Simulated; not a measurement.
Program: an electronic-structure code.

The input (input.yaml):

```yaml
crystal:
  lattice:
    - [0.0, 5.43, 5.43]
    - [5.43, 0.0, 5.43]
    - [5.43, 5.43, 0.0]
  atoms:
    - { symbol: Si, position: [0.01827613, -0.0398925, 0.01718479] }
    - { symbol: Si, position: [0.13170927, 0.10719535, 0.13105489] }
    - { symbol: Si, position: [0.00556112, 0.00221274, 0.50218074] }
    - { symbol: Si, position: [0.13518768, 0.12353472, 0.62350023] }
    - { symbol: Si, position: [-0.02476404, 0.47416689, -0.02588198] }
    - { symbol: Si, position: [0.10188887, 0.60142032, 0.10140013] }
    - { symbol: Si, position: [0.01823573, 0.51721172, 0.46010264] }
    - { symbol: Si, position: [0.13171134, 0.63108868, 0.6071485] }
    - { symbol: Si, position: [0.50284414, 0.00211906, 0.00491402] }
    - { symbol: Si, position: [0.62402908, 0.12340632, 0.13467698] }
    - { symbol: Si, position: [0.50955075, 0.00915445, 0.50912805] }
    - { symbol: Si, position: [0.63402502, 0.13333599, 0.63330036] }
    - { symbol: Si, position: [0.46027628, 0.51785514, 0.01778743] }
    - { symbol: Si, position: [0.60821075, 0.63096578, 0.13093413] }
    - { symbol: Si, position: [0.50284503, 0.50494654, 0.50208799] }
    - { symbol: Si, position: [0.62403333, 0.63470729, 0.62337628] }
    - { symbol: Si, position: [0.83597902, 0.33621341, 0.83622702] }
basis:
  ecutwfc: 420.0
kpoints:
  mp_grid: { grid: [2, 2, 2] }
hamiltonian:
  xc: pbe
  pseudopotentials: { kind: paw, paw: { folder: soft_1 } }
scf:
  occupations: { method: gaussian, width: 0.05 }
  lower_state_search: "off"
  max_iter: 84
neb:
  images: 5
  f_tol: 0.05
  initial_path: idpp
  max_iterations: 8
  final_atoms:
    - { symbol: Si, position: [-0.00900862, 0.02846611, -0.00963512] }
    - { symbol: Si, position: [0.12327526, 0.13523617, 0.12230392] }
    - { symbol: Si, position: [0.01858757, -0.00509715, 0.49332258] }
    - { symbol: Si, position: [0.12322081, 0.13523535, 0.61936922] }
    - { symbol: Si, position: [0.00226868, 0.50725198, 0.00173884] }
    - { symbol: Si, position: [0.11528786, 0.6552122, 0.11479176] }
    - { symbol: Si, position: [0.00227898, 0.50724984, 0.48882091] }
    - { symbol: Si, position: [0.16437073, 0.62098473, 0.60734952] }
    - { symbol: Si, position: [0.49427775, -0.00525551, 0.01777314] }
    - { symbol: Si, position: [0.61991452, 0.13561102, 0.1222761] }
    - { symbol: Si, position: [0.49422345, -0.00535139, 0.49328899] }
    - { symbol: Si, position: [0.65137843, 0.04748525, 0.65055113] }
    - { symbol: Si, position: [0.48932226, 0.50762799, 0.00157554] }
    - { symbol: Si, position: [0.60805666, 0.62081182, 0.16343271] }
    - { symbol: Si, position: [0.52387726, 0.43028285, 0.52293344] }
    - { symbol: Si, position: [0.60813253, 0.62068675, 0.6078295] }
    - { symbol: Si, position: [0.79087661, 0.62959095, 0.78981285] }
  order_check: true
  optimiser: cg
```

Launched with:

```bash
$ dft run input.yaml --threads 1 --pin off --max-ram 3072MiB --backend cpu --events-out ev --progress --plain --runs-dir out
```

Task: Does this input run?

Result: The program refused the input.

```
Error: YAML parse error: error: line 59 column 14: unknown variant `cg`, expected one of quadratic_models, fire, lbfgs
  --> <input>:59:14
   |
57 |     - { symbol: Si, position: [0.79087661, 0.62959095, 0.78981285] }
58 |   order_check: true
59 |   optimiser: cg
   |              ^ unknown variant `cg`, expected one of quadratic_models, fire, lbfgs
60 | checkpoint: { write: ck, compress: false, write_wavefunctions: false, write_ev…
```

Time and hardware: the PBE path search behind this (17 atoms in its input) lasted 0.04 s of wall time on one thread of Intel Xeon Platinum 8259CL (Skylake/Cascade Lake). The host was shared, so the time is rough. The program was a development build.
